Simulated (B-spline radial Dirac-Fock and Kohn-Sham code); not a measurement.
**Two-hole binding energies of No²³⁺**

System: the No²³⁺ ion, [Xe] 4f14 5d10 6s1.

The run's input, task.json:

```json
{"items": [{
  "Z": 102,
  "q": 23,
  "cfg": [[1, 0, 2], [2, 0, 2], [2, 1, 6], [3, 0, 2], [3, 1, 6], [3, 2, 10], [4, 0, 2], [4, 1, 6], [4, 2, 10], [4, 3, 14], [5, 0, 2], [5, 1, 6], [5, 2, 10], [6, 0, 1]],
  "A": 259,
  "rrms": 5.8989,
  "do": ["binding", "quiet", "double"]
}]}
```

Command: `python xray_run.py task.json out`

The computed values come from an atomic code on a B-spline grid: Dirac-Fock ΔSCF + Breit + QED. U is the two-hole binding energy less the two single-hole energies, the effective repulsion of the holes after relaxation. Each two-hole energy is an average over J within one jj subconfiguration.

```csv
holes,E(a) (eV),E(b) (eV),E(ab) (eV),U (eV)
1s⁻¹ 2p1/2⁻¹,149789.9,28847.6,179451.5,814.0
1s⁻¹ 3p1/2⁻¹,149789.9,7833.3,157885.5,262.3
1s⁻¹ 3d3/2⁻¹,149789.9,5624.8,155604.5,189.8
2s⁻¹ 3p1/2⁻¹,29823.3,7833.3,?,?
2p1/2⁻¹ 3p3/2⁻¹,28847.6,6305.7,35326.8,173.4
3p1/2⁻²,7833.3,7833.3,15817.2,150.6
3p1/2⁻¹ 3p3/2⁻¹,7833.3,6305.7,14265.9,126.8
3p3/2⁻²,6305.7,6305.7,12732.2,120.7
3d3/2⁻²,5624.8,5624.8,11392.2,142.6
3d3/2⁻¹ 3d5/2⁻¹,5624.8,5339.2,11104.6,140.6
3d5/2⁻²,5339.2,5339.2,10814.9,136.4
4d3/2⁻²,1729.0,1729.0,3520.6,62.6
4d5/2⁻²,1654.2,1654.2,3369.6,61.2
5d5/2⁻²,674.0,674.0,1381.6,33.5
```

Q: Give the missing two-hole energy and U.

A: E(ab) = 37850.8 eV and U = 194.1 eV.
